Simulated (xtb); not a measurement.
CH4F2SSi, SMILES [Si](S)(F)(F)C. All values are semi-empirical tight-binding results from xtb (GFN2-xTB unless named), good for trends rather than for accurate numbers. Coordinates come from a GFN2-xTB optimisation. The values are those of a single conformer.

Optimised geometry:

Bonds (Å): C1–Si2 1.880, C1–H6 1.086, C1–H7 1.087, C1–H8 1.086, Si2–F3 1.602, Si2–F4 1.596, Si2–S5 2.133, S5–H9 1.327. Angles (°): Si2–C1–H6 111.7, Si2–C1–H7 110.4, Si2–C1–H8 111.4, H6–C1–H7 107.7, H6–C1–H8 107.6, H7–C1–H8 107.8, C1–Si2–F3 110.5, C1–Si2–F4 111.0, C1–Si2–S5 116.5, F3–Si2–F4 101.9, F3–Si2–S5 108.2, F4–Si2–S5 107.6, Si2–S5–H9 95.2.
Charge 0, spin multiplicity 1.

```yaml
orbital_gap: 5.27 eV
zero_point_energy: 32.0 kcal/mol
G − E(el) at 298.15 K (modified RRHO): 11.2 kcal/mol
static polarisability (D4 model): 70.1 bohr³
solvation energy, GFN2-xTB/ALPB(water): -1.6 kcal/mol
solvation energy, GFN2-xTB/ALPB(octanol): -3.4 kcal/mol
```

Q: Give the atomic charges and the Wiberg bond orders between heavy atoms. (The exact figures need the calculation; the answer reports its results.)

A: charges (e) C1 -0.20, Si2 0.66, F3 -0.25, F4 -0.24, S5 -0.32, H6 0.06, H7 0.06, H8 0.06, H9 0.17. Bond orders C1–Si2 0.90, Si2–F3 1.09, Si2–F4 1.11, Si2–S5 1.00.
